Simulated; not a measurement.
## Nudged elastic band run: H$_{8}$O$_{4}$SiSn

Input:

```yaml
crystal:
  periodic: [false, false, false]
  atoms:
    - { symbol: Sn, position_ang: [-0.599767, -0.573921, 0.077534] }
    - { symbol: O, position_ang: [-0.976337, -0.950451, 1.938233] }
    - { symbol: H, position_ang: [-1.334123, -0.257255, 2.47291] }
    - { symbol: O, position_ang: [1.132236, 0.245792, -0.241444] }
    - { symbol: H, position_ang: [1.859181, -0.322127, -0.451394] }
    - { symbol: O, position_ang: [-1.939375, 0.67618, -0.547995] }
    - { symbol: H, position_ang: [-1.713207, 1.251126, -1.263979] }
    - { symbol: O, position_ang: [-0.579126, -2.270798, -0.854956] }
    - { symbol: H, position_ang: [-1.103701, -2.977639, -0.509001] }
    - { symbol: Si, position_ang: [2.122484, 2.860971, 1.379536] }
    - { symbol: H, position_ang: [3.277504, 1.956327, 1.192387] }
    - { symbol: H, position_ang: [1.607612, 3.332496, 0.075671] }
    - { symbol: H, position_ang: [2.568558, 4.039257, 2.165209] }
    - { symbol: H, position_ang: [1.04986, 2.179943, 2.141591] }
basis:
  gaussian: { orbitals: def2-SVP }
hamiltonian:
  xc: hf
neb:
  order_check: false
  images: 7
  f_tol: 0.03
  max_iterations: 60
  final_atoms:
    - { symbol: Sn, position_ang: [0.44027401, 0.41364779, -0.22522289] }
    - { symbol: O, position_ang: [-0.66027147, 0.13500344, 2.39298551] }
    - { symbol: H, position_ang: [-1.42224337, 0.43118569, 1.90087238] }
    - { symbol: O, position_ang: [0.6924136, 0.43860043, -2.17065007] }
    - { symbol: H, position_ang: [0.68643047, -0.40332114, -2.60221108] }
    - { symbol: O, position_ang: [-1.46504279, 0.92816335, -0.0241886] }
    - { symbol: H, position_ang: [-1.97863177, 0.93404298, -0.81809027] }
    - { symbol: O, position_ang: [0.56902199, -1.50672525, 0.12542118] }
    - { symbol: H, position_ang: [0.27638383, -1.76906132, 0.98617054] }
    - { symbol: Si, position_ang: [2.0143812, 2.03132152, 1.01298933] }
    - { symbol: H, position_ang: [2.76804906, 1.26326195, 2.0278503] }
    - { symbol: H, position_ang: [2.94808301, 2.66536645, 0.05850375] }
    - { symbol: H, position_ang: [1.18701531, 3.06338229, 1.67583977] }
    - { symbol: H, position_ang: [-0.6840641, 0.56503283, 3.23403217] }
  initial_path:
    images:
      - { positions_ang: [[-0.599767, -0.573921, 0.077534], [-0.976337, -0.950451, 1.938233], [-1.334123, -0.257255, 2.47291], [1.132236, 0.245792, -0.241444], [1.859181, -0.322127, -0.451394], [-1.939375, 0.67618, -0.547995], [-1.713207, 1.251126, -1.263979], [-0.579126, -2.270798, -0.854956], [-1.103701, -2.977639, -0.509001], [2.122484, 2.860971, 1.379536], [3.277504, 1.956327, 1.192387], [1.607612, 3.332496, 0.075671], [2.568558, 4.039257, 2.165209], [1.04986, 2.179943, 2.141591]] }
      - { positions_ang: [[-0.44484523, -0.43127375, 0.05574497], [-0.72235779, -0.72469859, 2.02864301], [-1.21459281, -0.2851347, 2.51431582], [1.31451114, 0.20376885, -0.3502311], [1.94728284, -0.45649798, -0.54207081], [-1.69634491, 0.90035741, -0.56698548], [-1.7643385, 1.26609573, -1.15881332], [-0.64661649, -2.1088797, -0.81271798], [-1.1476727, -2.7632125, -0.3615655], [1.94513123, 2.70744299, 1.26079905], [3.09786731, 1.92220695, 1.31982936], [1.67561291, 3.25645139, -0.00249925], [2.05841772, 3.79632871, 2.05542458], [0.96974428, 1.90694619, 2.13442867]] }
      - { positions_ang: [[-0.28992346, -0.28862651, 0.03395594], [-0.46837857, -0.49894618, 2.11905301], [-1.09506263, -0.3130144, 2.55572163], [1.49678629, 0.16174571, -0.4590182], [2.03538467, -0.59086896, -0.63274762], [-1.45331482, 1.12453482, -0.58597597], [-1.81547, 1.28106546, -1.05364764], [-0.71410697, -1.94696139, -0.77047996], [-1.19164439, -2.548786, -0.21413001], [1.76777846, 2.55391499, 1.14206211], [2.91823062, 1.88808689, 1.44727172], [1.74361382, 3.18040677, -0.08066949], [1.54827744, 3.55340041, 1.94564016], [0.88962855, 1.63394939, 2.12726634]] }
      - { positions_ang: [[-0.1350017, -0.14597926, 0.0121669], [-0.21439936, -0.27319376, 2.20946302], [-0.97553244, -0.3408941, 2.59712745], [1.67906143, 0.11972256, -0.5678053], [2.12348651, -0.72523994, -0.72342444], [-1.21028473, 1.34871223, -0.60496645], [-1.8666015, 1.29603519, -0.94848197], [-0.78159746, -1.78504309, -0.72824194], [-1.23561609, -2.33435951, -0.06669451], [1.59042569, 2.40038698, 1.02332516], [2.73859393, 1.85396684, 1.57471407], [1.81161473, 3.10436216, -0.15883974], [1.03813716, 3.31047212, 1.83585575], [0.80951283, 1.36095258, 2.12010401]] }
      - { positions_ang: [[0.01992007, -0.00333201, -0.00962213], [0.03957986, -0.04744135, 2.29987302], [-0.85600225, -0.3687738, 2.63853327], [1.86133658, 0.07769942, -0.6765924], [2.21158835, -0.85961092, -0.81410125], [-0.96725465, 1.57288964, -0.62395694], [-1.917733, 1.31100492, -0.84331629], [-0.84908794, -1.62312479, -0.68600392], [-1.27958779, -2.11993301, 0.08074099], [1.41307292, 2.24685898, 0.90458821], [2.55895724, 1.81984679, 1.70215643], [1.87961564, 3.02831755, -0.23700999], [0.52799687, 3.06754382, 1.72607133], [0.7293971, 1.08795577, 2.11294168]] }
      - { positions_ang: [[0.12500856, 0.10091294, -0.06352232], [-0.13538297, -0.00183016, 2.32315114], [-0.99756253, -0.16878393, 2.45411804], [1.56910583, 0.16792467, -1.05010682], [1.83029888, -0.74553848, -1.26112871], [-1.09170168, 1.41170807, -0.47401485], [-1.93295769, 1.21676444, -0.83700979], [-0.49456046, -1.5940249, -0.48314765], [-0.89059488, -2.03221508, 0.30709837], [1.56339999, 2.19297461, 0.93168849], [2.61123019, 1.68070058, 1.7835799], [2.14673249, 2.93757977, -0.16313155], [0.69275148, 3.06650344, 1.71351344], [0.3760318, 0.95722504, 2.3932143]] }
      - { positions_ang: [[0.23009704, 0.20515789, -0.11742251], [-0.3103458, 0.04378104, 2.34642927], [-1.13912281, 0.03120594, 2.26970282], [1.27687509, 0.25814993, -1.42362124], [1.44900941, -0.63146603, -1.70815617], [-1.21614872, 1.2505265, -0.32407277], [-1.94818239, 1.12252395, -0.83070328], [-0.14003297, -1.56492502, -0.28029137], [-0.50160198, -1.94449716, 0.53345576], [1.71372706, 2.13909025, 0.95878877], [2.66350315, 1.54155437, 1.86500336], [2.41384933, 2.846842, -0.08925312], [0.85750609, 3.06546306, 1.70095555], [0.0226665, 0.8264943, 2.67348692]] }
      - { positions_ang: [[0.33518553, 0.30940284, -0.1713227], [-0.48530864, 0.08939224, 2.36970739], [-1.28068309, 0.23119581, 2.0852876], [0.98464434, 0.34837518, -1.79713566], [1.06771994, -0.51739359, -2.15518363], [-1.34059576, 1.08934493, -0.17413069], [-1.96340708, 1.02828346, -0.82439678], [0.21449451, -1.53582513, -0.0774351], [-0.11260907, -1.85677924, 0.75981315], [1.86405413, 2.08520588, 0.98588905], [2.71577611, 1.40240816, 1.94642683], [2.68096617, 2.75610422, -0.01537468], [1.0222607, 3.06442267, 1.68839766], [-0.3306988, 0.69576357, 2.95375955]] }
      - { positions_ang: [[0.44027401, 0.41364779, -0.22522289], [-0.66027147, 0.13500344, 2.39298551], [-1.42224337, 0.43118569, 1.90087238], [0.6924136, 0.43860043, -2.17065007], [0.68643047, -0.40332114, -2.60221108], [-1.46504279, 0.92816335, -0.0241886], [-1.97863177, 0.93404298, -0.81809027], [0.56902199, -1.50672525, 0.12542118], [0.27638383, -1.76906132, 0.98617054], [2.0143812, 2.03132152, 1.01298933], [2.76804906, 1.26326195, 2.0278503], [2.94808301, 2.66536645, 0.05850375], [1.18701531, 3.06338229, 1.67583977], [-0.6840641, 0.56503283, 3.23403217]] }
```

Command:

```bash
$ dft run input.yaml --threads 4 --pin off --max-ram 5120MiB --backend cpu --events-out ev --progress --plain --runs-dir out
```

Output, in part (warnings, iteration lines, the closing report on the highest movable image, with atoms numbered from 0):

```
NEB end point (image 0): max|allowed force component| = 9.036e-3 eV/Å (the criterion of neb.relax_end_points is 1.000e-2)
NEB end point (image 8): max|allowed force component| = 1.202e-2 eV/Å (the criterion of neb.relax_end_points is 1.000e-2)
NEB iter   1: max|band force component| = 5.855e1 eV/Å  barrier→ = 11.8749 eV  barrier← = 12.3622 eV  Δτ_max = 0.2000 Å  (262 SCF iters)
NEB iter   2: max|band force component| = 3.379e0 eV/Å  barrier→ = 3.3513 eV  barrier← = 3.8386 eV  Δτ_max = 0.2000 Å  (202 SCF iters)
NEB iter   3: max|band force component| = 2.590e0 eV/Å  barrier→ = 2.9059 eV  barrier← = 3.3932 eV  Δτ_max = 0.2000 Å  (208 SCF iters)
NEB iter   4: max|band force component| = 1.512e0 eV/Å  barrier→ = 2.8014 eV  barrier← = 3.2887 eV  Δτ_max = 0.2000 Å  (209 SCF iters)
NEB iter   5: max|band force component| = 1.630e0 eV/Å  barrier→ = 2.4790 eV  barrier← = 2.9663 eV  Δτ_max = 0.1014 Å  (206 SCF iters)
NEB iter   6: max|band force component| = 1.159e0 eV/Å  barrier→ = 2.2121 eV  barrier← = 2.6993 eV  Δτ_max = 0.1030 Å  (196 SCF iters)
NEB iter   7: max|band force component| = 4.123e0 eV/Å  barrier→ = 2.1835 eV  barrier← = 2.6708 eV  Δτ_max = 0.0514 Å  (183 SCF iters)
NEB iter   8: max|band force component| = 1.123e0 eV/Å  barrier→ = 1.8837 eV  barrier← = 2.3710 eV  Δτ_max = 0.1000 Å  (170 SCF iters)
NEB iter   9: max|band force component| = 5.732e-1 eV/Å  barrier→ = 1.5529 eV  barrier← = 2.0402 eV  Δτ_max = 0.1955 Å  (182 SCF iters)
NEB iter  10: max|band force component| = 9.119e-1 eV/Å  barrier→ = 1.1310 eV  barrier← = 1.6182 eV  Δτ_max = 0.1000 Å  (202 SCF iters)
NEB iter  11: max|band force component| = 8.859e-1 eV/Å  barrier→ = 1.1109 eV  barrier← = 1.5982 eV  CI = image 4  Δτ_max = 0.1995 Å  (182 SCF iters)
NEB iter  12: max|band force component| = 1.473e0 eV/Å  barrier→ = 1.5181 eV  barrier← = 2.0054 eV  CI = image 4  Δτ_max = 0.1995 Å  (201 SCF iters)
NEB iter  13: max|band force component| = 1.503e0 eV/Å  barrier→ = 1.9510 eV  barrier← = 2.4383 eV  CI = image 4  Δτ_max = 0.1960 Å  (191 SCF iters)
NEB iter  14: max|band force component| = 1.248e0 eV/Å  barrier→ = 2.7229 eV  barrier← = 3.2102 eV  CI = image 4  Δτ_max = 0.0993 Å  (188 SCF iters)
NEB iter  15: max|band force component| = 1.363e0 eV/Å  barrier→ = 2.7720 eV  barrier← = 3.2592 eV  CI = image 4  Δτ_max = 0.0989 Å  (189 SCF iters)
NEB iter  16: max|band force component| = 6.336e-1 eV/Å  barrier→ = 2.7092 eV  barrier← = 3.1965 eV  CI = image 4  Δτ_max = 0.0917 Å  (169 SCF iters)
NEB iter  17: max|band force component| = 2.795e-1 eV/Å  barrier→ = 2.6774 eV  barrier← = 3.1646 eV  CI = image 4  Δτ_max = 0.0971 Å  (168 SCF iters)
NEB iter  18: max|band force component| = 2.191e-1 eV/Å  barrier→ = 2.6748 eV  barrier← = 3.1621 eV  CI = image 4  Δτ_max = 0.0990 Å  (171 SCF iters)
NEB iter  19: max|band force component| = 3.049e-1 eV/Å  barrier→ = 2.6635 eV  barrier← = 3.1507 eV  CI = image 4  Δτ_max = 0.0491 Å  (169 SCF iters)
NEB iter  20: max|band force component| = 1.698e-1 eV/Å  barrier→ = 2.6608 eV  barrier← = 3.1480 eV  CI = image 4  Δτ_max = 0.0492 Å  (175 SCF iters)
NEB iter  21: max|band force component| = 8.783e-2 eV/Å  barrier→ = 2.6578 eV  barrier← = 3.1451 eV  CI = image 4  Δτ_max = 0.0492 Å  (172 SCF iters)
NEB iter  22: max|band force component| = 7.994e-2 eV/Å  barrier→ = 2.6549 eV  barrier← = 3.1422 eV  CI = image 4  Δτ_max = 0.0494 Å  (188 SCF iters)
NEB iter  23: max|band force component| = 9.139e-2 eV/Å  barrier→ = 2.6521 eV  barrier← = 3.1394 eV  CI = image 4  Δτ_max = 0.0495 Å  (197 SCF iters)
NEB iter  24: max|band force component| = 9.657e-2 eV/Å  barrier→ = 2.6491 eV  barrier← = 3.1364 eV  CI = image 4  Δτ_max = 0.0248 Å  (198 SCF iters)
NEB iter  25: max|band force component| = 1.168e-1 eV/Å  barrier→ = 2.6474 eV  barrier← = 3.1347 eV  CI = image 4  Δτ_max = 0.0247 Å  (199 SCF iters)
NEB iter  26: max|band force component| = 1.197e-1 eV/Å  barrier→ = 2.6460 eV  barrier← = 3.1333 eV  CI = image 4  Δτ_max = 0.0494 Å  (199 SCF iters)
NEB iter  27: max|band force component| = 1.208e-1 eV/Å  barrier→ = 2.6440 eV  barrier← = 3.1313 eV  CI = image 4  Δτ_max = 0.0942 Å  (199 SCF iters)
NEB iter  28: max|band force component| = 1.468e-1 eV/Å  barrier→ = 2.6428 eV  barrier← = 3.1301 eV  CI = image 4  Δτ_max = 0.0997 Å  (190 SCF iters)
NEB iter  29: max|band force component| = 1.311e-1 eV/Å  barrier→ = 2.6422 eV  barrier← = 3.1295 eV  CI = image 4  Δτ_max = 0.1001 Å  (193 SCF iters)
NEB iter  30: max|band force component| = 1.579e-1 eV/Å  barrier→ = 2.6415 eV  barrier← = 3.1288 eV  CI = image 4  Δτ_max = 0.0494 Å  (189 SCF iters)
NEB iter  31: max|band force component| = 1.555e-1 eV/Å  barrier→ = 2.6412 eV  barrier← = 3.1285 eV  CI = image 4  Δτ_max = 0.0494 Å  (186 SCF iters)
NEB iter  32: max|band force component| = 1.306e-1 eV/Å  barrier→ = 2.6411 eV  barrier← = 3.1284 eV  CI = image 4  Δτ_max = 0.0493 Å  (186 SCF iters)
NEB iter  33: max|band force component| = 1.435e-1 eV/Å  barrier→ = 2.6410 eV  barrier← = 3.1283 eV  CI = image 4  Δτ_max = 0.0493 Å  (177 SCF iters)
NEB iter  34: max|band force component| = 1.372e-1 eV/Å  barrier→ = 2.6409 eV  barrier← = 3.1282 eV  CI = image 4  Δτ_max = 0.0493 Å  (176 SCF iters)
NEB iter  35: max|band force component| = 1.235e-1 eV/Å  barrier→ = 2.6409 eV  barrier← = 3.1282 eV  CI = image 4  Δτ_max = 0.0493 Å  (178 SCF iters)
NEB iter  36: max|band force component| = 9.872e-2 eV/Å  barrier→ = 2.6409 eV  barrier← = 3.1281 eV  CI = image 4  Δτ_max = 0.0490 Å  (176 SCF iters)
NEB iter  37: max|band force component| = 8.302e-2 eV/Å  barrier→ = 2.6408 eV  barrier← = 3.1281 eV  CI = image 4  Δτ_max = 0.0498 Å  (177 SCF iters)
NEB iter  38: max|band force component| = 8.271e-2 eV/Å  barrier→ = 2.6408 eV  barrier← = 3.1281 eV  CI = image 4  Δτ_max = 0.0493 Å  (178 SCF iters)
NEB iter  39: max|band force component| = 8.998e-2 eV/Å  barrier→ = 2.6408 eV  barrier← = 3.1281 eV  CI = image 4  Δτ_max = 0.0499 Å  (191 SCF iters)
NEB iter  40: max|band force component| = 9.221e-2 eV/Å  barrier→ = 2.6408 eV  barrier← = 3.1281 eV  CI = image 4  Δτ_max = 0.0498 Å  (190 SCF iters)
NEB iter  41: max|band force component| = 8.848e-2 eV/Å  barrier→ = 2.6408 eV  barrier← = 3.1281 eV  CI = image 4  Δτ_max = 0.0497 Å  (194 SCF iters)
NEB iter  42: max|band force component| = 8.818e-2 eV/Å  barrier→ = 2.6408 eV  barrier← = 3.1281 eV  CI = image 4  Δτ_max = 0.0496 Å  (174 SCF iters)
NEB iter  43: max|band force component| = 8.902e-2 eV/Å  barrier→ = 2.6408 eV  barrier← = 3.1281 eV  CI = image 4  Δτ_max = 0.0982 Å  (172 SCF iters)
NEB iter  44: max|band force component| = 1.087e-1 eV/Å  barrier→ = 2.6408 eV  barrier← = 3.1281 eV  CI = image 4  Δτ_max = 0.0990 Å  (167 SCF iters)
NEB iter  45: max|band force component| = 1.235e-1 eV/Å  barrier→ = 2.6408 eV  barrier← = 3.1281 eV  CI = image 4  Δτ_max = 0.0488 Å  (154 SCF iters)
NEB iter  46: max|band force component| = 1.199e-1 eV/Å  barrier→ = 2.6408 eV  barrier← = 3.1281 eV  CI = image 4  Δτ_max = 0.0246 Å  (154 SCF iters)
NEB iter  47: max|band force component| = 1.062e-1 eV/Å  barrier→ = 2.6408 eV  barrier← = 3.1281 eV  CI = image 4  Δτ_max = 0.0246 Å  (152 SCF iters)
NEB iter  48: max|band force component| = 7.687e-2 eV/Å  barrier→ = 2.6408 eV  barrier← = 3.1281 eV  CI = image 4  Δτ_max = 0.0492 Å  (154 SCF iters)
NEB iter  49: max|band force component| = 5.783e-2 eV/Å  barrier→ = 2.6408 eV  barrier← = 3.1281 eV  CI = image 4  Δτ_max = 0.0493 Å  (155 SCF iters)
NEB iter  50: max|band force component| = 4.839e-2 eV/Å  barrier→ = 2.6408 eV  barrier← = 3.1281 eV  CI = image 4  Δτ_max = 0.0499 Å  (151 SCF iters)
NEB iter  51: max|band force component| = 9.198e-2 eV/Å  barrier→ = 2.6408 eV  barrier← = 3.1281 eV  CI = image 4  Δτ_max = 0.0246 Å  (150 SCF iters)
NEB iter  52: max|band force component| = 3.527e-2 eV/Å  barrier→ = 2.6408 eV  barrier← = 3.1281 eV  CI = image 4  Δτ_max = 0.0493 Å  (142 SCF iters)
NEB iter  53: max|band force component| = 4.663e-2 eV/Å  barrier→ = 2.6408 eV  barrier← = 3.1281 eV  CI = image 4  Δτ_max = 0.0247 Å  (148 SCF iters)
NEB iter  54: max|band force component| = 3.925e-2 eV/Å  barrier→ = 2.6408 eV  barrier← = 3.1281 eV  CI = image 4  Δτ_max = 0.0247 Å  (140 SCF iters)
NEB iter  55: max|band force component| = 3.278e-2 eV/Å  barrier→ = 2.6408 eV  barrier← = 3.1281 eV  CI = image 4  Δτ_max = 0.0247 Å  (141 SCF iters)
NEB iter  56: max|band force component| = 2.628e-2 eV/Å  barrier→ = 2.6408 eV  barrier← = 3.1281 eV  CI = image 4  Δτ_max = 0.0000 Å  (350 SCF iters)
Total energy: -21932.11702345 eV, -805.9904344888 hartree
Atom 0 at     0.038036     0.088508     0.054082 Å, force    -0.000020    -0.000017    -0.000029 eV/Å
Atom 1 at    -0.094298    -0.096741     2.119899 Å, force     0.000020     0.000021    -0.000030 eV/Å
Atom 2 at    -0.890773    -0.194378     2.634294 Å, force     0.000003     0.000005    -0.000002 eV/Å
Atom 3 at     1.804339    -0.314877    -0.650190 Å, force    -0.000037    -0.000002     0.000007 eV/Å
Atom 4 at     1.844145    -0.985240    -1.317868 Å, force     0.000018     0.000013     0.000006 eV/Å
Atom 5 at    -1.105140     1.456670    -0.712154 Å, force     0.000013    -0.000002     0.000013 eV/Å
Atom 6 at    -1.829090     1.124079    -1.225271 Å, force     0.000003    -0.000000     0.000003 eV/Å
Atom 7 at    -1.024330    -1.481945    -0.425706 Å, force     0.000053     0.000002     0.000046 eV/Å
Atom 8 at    -0.797253    -2.329030    -0.074808 Å, force    -0.000037     0.000000    -0.000035 eV/Å
Atom 9 at     1.514805     2.408427     1.319297 Å, force     0.000001     0.000014    -0.000023 eV/Å
Atom 10 at     2.856668     2.196037     1.920339 Å, force    -0.000001    -0.000021     0.000012 eV/Å
Atom 11 at     1.702998     2.836454    -0.089153 Å, force     0.000002    -0.000007    -0.000015 eV/Å
Atom 12 at     0.849579     3.527573     2.040318 Å, force    -0.000022    -0.000012     0.000003 eV/Å
Atom 13 at     0.502113     0.954364     1.981222 Å, force     0.000005     0.000008     0.000045 eV/Å
Dipole moment:    -0.455978    -0.698524     0.179709 e Å
```

The forces met the threshold. The profile has 2 maxima (images 4, 7) with wells between them (image 6): this band takes more than one step, which may be the mechanism or a detour left from its start path. Neighbouring images differ by up to 2.6 eV, so the band resolves the path poorly. A vibrational analysis at the climbing image gives one clearly imaginary mode, 1906i cm⁻¹: a first-order saddle point. The orbitals stay closed-shell, which can raise the energy where a bond breaks towards radicals; this wasn't checked here.

Final band (atoms are numbered from 1 in the order of the input):

| image | path coordinate (Å) | energy (eV) | Sn1–O2 (Å) | Si10–H14 (Å) | Sn1–Si10 (Å) |
| --- | --- | --- | --- | --- | --- |
| 0 | 0.00 | 0.00 | 1.94 | 1.48 | 4.57 |
| 1 | 1.20 | 0.01 | 1.94 | 1.48 | 4.31 |
| 2 | 2.40 | 0.05 | 1.93 | 1.48 | 4.11 |
| 3 | 3.60 | 0.33 | 1.94 | 1.48 | 3.60 |
| 4 | 4.80 | 2.64 | 2.08 | 1.89 | 3.03 |
| 5 | 6.97 | -0.01 | 2.69 | 3.19 | 2.57 |
| 6 | 9.14 | -0.40 | 3.26 | 3.91 | 2.58 |
| 7 | 11.31 | -0.31 | 3.24 | 3.65 | 2.57 |
| 8 | 13.48 | -0.49 | 2.85 | 3.79 | 2.57 |

The run took 11 min on 4 threads of Arm Neoverse V2, with other jobs on the host, peak memory 0.41 GiB.
